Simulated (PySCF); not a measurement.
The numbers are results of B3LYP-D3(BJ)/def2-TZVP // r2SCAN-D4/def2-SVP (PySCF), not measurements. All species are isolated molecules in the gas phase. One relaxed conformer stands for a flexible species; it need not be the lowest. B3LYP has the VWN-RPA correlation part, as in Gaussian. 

Reference species: [Hf(OCH3)3(OH)] (neutral, multiplicity 1).

```yaml
charge on the central atom (Mulliken): 1.52 e
coordination_number: 4
mean_distance_from_the_central_atom_to_its_bonded_neighbours: 1.941 Å
```

Changed species: [Hf(OCH3)3(Cl)] (Y = Cl; the reference has Y = OH).

Give the shifts of the charge on the central atom (Mulliken), coordination number and mean distance from the central atom to its bonded neighbours.

the charge on the central atom (Mulliken) drops by 0.08 e, to 1.44 e; the coordination number stays essentially unchanged; the mean distance from the central atom to its bonded neighbours rises by 0.102 Å, to 2.043 Å.
